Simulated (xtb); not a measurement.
C4H3NO, SMILES N#CC1=CCO1. All values are semi-empirical tight-binding results from xtb (GFN2-xTB unless named), good for trends rather than for accurate numbers. The structure is a stationary point at GFN2-xTB. This is a generated structure with no PubChem entry under its InChIKey; it may be hypothetical.

Optimised geometry:

Bonded distances (Å): N1–C2 1.146, C2–C3 1.404, C3–C4 1.349, C3–O6 1.384, C4–C5 1.498, C4–H7 1.067, C5–O6 1.442, C5–H8 1.090, C5–H9 1.090. Bond angles (°): N1–C2–C3 178.5, C2–C3–C4 137.2, C2–C3–O6 126.0, C4–C3–O6 96.8, C3–C4–C5 87.1, C3–C4–H7 137.3, C5–C4–H7 135.6, C4–C5–O6 88.1, C4–C5–H8 116.8, C4–C5–H9 116.8, O6–C5–H8 111.3, O6–C5–H9 111.3, H8–C5–H9 110.5, C3–O6–C5 88.0.

Estimate the properties. (Estimate from the structure and the level; the computed values follow.)


```yaml
point_group_as_xtb_finds_it: Cs
orbital_gap: 3.56 eV
dipole_moment: 4.49 D
zero_point_energy: 37.7 kcal/mol
G − E(el) at 298.15 K (modified RRHO): 19.7 kcal/mol
static polarisability (D4 model): 51.0 bohr³
solvation energy, GFN2-xTB/ALPB(water): -5.8 kcal/mol
solvation energy, GFN2-xTB/ALPB(methanol): -6.8 kcal/mol
```

Give the IR lines (harmonic; lines under 4 % of the strongest left out, lines within 3 cm⁻¹ merged). (The exact figures need the calculation; the answer reports its results.)

ν (cm⁻¹): 397 (m), 541 (w), 685 (w), 952 (w), 1003 (w), 1039 (m), 1120 (w), 1214 (w), 1257 (s), 1415 (w), 1630 (w), 2369 (vs), 2987 (w), 2998 (w) (against the strongest line: vs over 80 %, s over 45 %, m over 15 %, w over 4 %, vw less)

Computed atomic charges and the Wiberg bond orders between heavy atoms:
charges (e) N1 -0.19, C2 0.11, C3 0.15, C4 -0.07, C5 0.08, O6 -0.28, H7 0.06, H8 0.07, H9 0.07. Bond orders N1–C2 2.81, C2–C3 1.10, C3–C4 1.68, C4–C5 1.03, C3–O6 1.03, C5–O6 0.96.
